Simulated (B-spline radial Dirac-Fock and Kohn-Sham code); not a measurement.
Sg⁸⁹⁺: scattering cross sections and density moments

System: seaborgium as Sg⁸⁹⁺, configuration [Ne] 3s2 3p5 (predicted ground configuration).

Model: configuration-average Dirac-Fock orbitals. Program: a radial B-spline solver.

```
Sum of ⟨r⟩                          : 1.169 bohr
Sum of ⟨r²⟩                         : 0.1262 bohr²
Sum of ⟨1/r⟩                        : 704.89 per bohr
Langevin diamagnetic susceptibility : -0.0999 × 10⁻⁶ cm³/mol
Lamb shielding (α²/3)Σ⟨1/r⟩         : 12510 ppm
```

Coherent scattering is the Thomson cross section weighted by f₀², without anomalous dispersion; incoherent scattering is Klein-Nishina weighted by S. The Lamb formula is the non-relativistic shielding expression. Electron correlation is left out. A dash stands where the photon energy is too low for the impulse approximation behind that column.

```
hν (keV)  coherent (b)  incoherent (b)  incoherent per electron (b)
       2         192.0               –                            –
  8.0478         187.9               –                            –
      10         185.6               –                            –
      30         145.4               –                            –
      50         102.7               –                            –
     100         50.18           4.005                        0.236
     200         19.49           4.696                        0.276
    1000         1.279           3.358                        0.198
```

Incoherent scattering overtakes coherent scattering between 200 and 1000 keV.

Values without a named source are computed, but for edge energies of neutral atoms, which are taken from tables.
